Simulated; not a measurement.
A set of 12 reactions (group exchange), with CCSD(T)/CBS values in kJ/mol:

```
                                                             reaction     ΔE
            `C[SiH2]BBr` + `B[SiH2]CCl` → `B[SiH2]B[SiH2]C` + `ClCBr`  156.2
                      `CCCCC(=O)O` + `B1CO1` → `CC1BO1` + `CCCC(=O)O`   -9.3
         `CCBB[SiH3]` + `CO[SiH](O)O` → `CC[Si](O)(O)OC` + `BB[SiH3]`   -4.9
                 `N[BH][GeH3]` + `C1N[SiH2]1` → `NBC1N[SiH2]1` + GeH₄  -20.6
     `F[SiH](F)[GeH3]` + `F[SiH](F)F` → `F[SiH](F)[Si](F)(F)F` + GeH₄   39.2
                        `O=C(O)O` + `CC(C)C` → `CC(C)(C)C(=O)O` + H₂O   -0.4
        `CO[SiH](F)[Se]C` + `O=CC=O` → `CC(=O)C=O` + `C[Se][SiH](O)F`  -96.6
                        `CB(N)O` + `CC(C)C=O` → `CB(O)C=O` + `CC(C)N`  160.3
`C[O][Y]([NH2])[NH2]` + `CC1CO1` → `[CH3][Y]([NH2])[NH2]` + `COC1CO1`  211.9
      `[OH][AlH][CH2]O[SiH3]` + `C#C` → `C#[C][AlH][OH]` + `CO[SiH3]`  -82.3
                  `OB([SiH3])CI` + `FCCl` → `OB([SiH3])C(F)Cl` + `CI`   20.0
              `C[S][AlH2]` + `CCC[TeH]` → `[AlH2][CH2]C[TeH]` + `CSC`  131.1
```

Computed with an electronic-structure code on PBE0-D4/def2-TZVP structures; ΔE is electronic, products minus reactants. CCSD(T)/CBS is the MP2 limit (def2-TZVPP, def2-QZVPP) plus CCSD(T) − MP2 in def2-TZVPP, frozen cores. This one scheme is used for every species. DFT in def2-TZVPP. B3LYP here is the variant with VWN-RPA as its local correlation; programs differ in this. def2 core potentials past Kr. For Br, Ge, I, Se, Te, Y outer-core shells are correlated without core-valence functions, which leaves a few kJ/mol of doubt a bond. Scalar relativity is left out up to krypton. Each species was taken in one conformer, which may not be the lowest. Close contacts that the SMILES don't draw, and that count in the energies: Cl···B 2.22 Å in `B[SiH2]CCl`.

Q: Give the mean, mean absolute and largest difference (level minus CCSD(T)/CBS, kJ/mol) for: PBE-D4, r2SCAN-D4, B3LYP-D4, ωB97X-V, B2PLYP, r2SCAN, PBE0, B3LYP, HF/def2-TZVPP, SCS-MP2/def2-TZVPP, HF/def2-QZVPP, SCS-MP2/def2-QZVPP, MP2/CBS(def2), CCSD/CBS(def2). (Best estimate.)

A: Computed: 
```csv
level,mean,mean absolute,largest
PBE-D4,-0.9,5.9,18.5
r2SCAN-D4,-0.3,5.0,19.8
B3LYP-D4,-1.3,5.3,16.7
ωB97X-V,-0.9,4.1,15.7
B2PLYP,0.4,4.5,18.8
r2SCAN,0.0,4.9,22.4
PBE0,0.9,5.2,26.6
B3LYP,-0.1,7.1,29.8
HF/def2-TZVPP,-0.2,11.7,38.9
SCS-MP2/def2-TZVPP,0.7,2.8,-9.0
HF/def2-QZVPP,-0.2,11.8,38.0
SCS-MP2/def2-QZVPP,0.7,2.7,-7.7
MP2/CBS(def2),1.6,4.6,13.1
CCSD/CBS(def2),0.1,1.6,-4.7
```

The largest T1 diagnostic in the set is 0.016, for `B1CO1` (customary mark 0.02).

CCSD(T)/CBS is a level of theory with its own doubt, and the functionals carry their triple-zeta basis error, so these figures describe this set and don't rank the functionals.

Wall times of runs on species here (3 to 17 atoms): PBE-D4/def2-TZVPP single point (47 runs), 0.25 to 9 s each on 2 to 4 threads, plus one NVIDIA H100 GPU for 5 of the runs; r2SCAN-D4/def2-TZVPP single point (47 runs), 0.45 to 13 s each on 2 to 4 threads, plus one NVIDIA H100 GPU for 5 of the runs; PBE0-D4/def2-TZVP relaxation (46 runs), 0.8 s to 3.3 min each on 2 to 4 threads, plus one NVIDIA H100 GPU for 5 of the runs; PBE0-D4/def2-TZVP vibrational analysis (32 runs), 0.8 s to 7 min each on 2 to 4 threads. They ran on various AMD EPYC, Arm Neoverse and Intel Xeon processors (where recorded). Some hosts and some GPUs were shared, so the times are rough. The program was a development build.
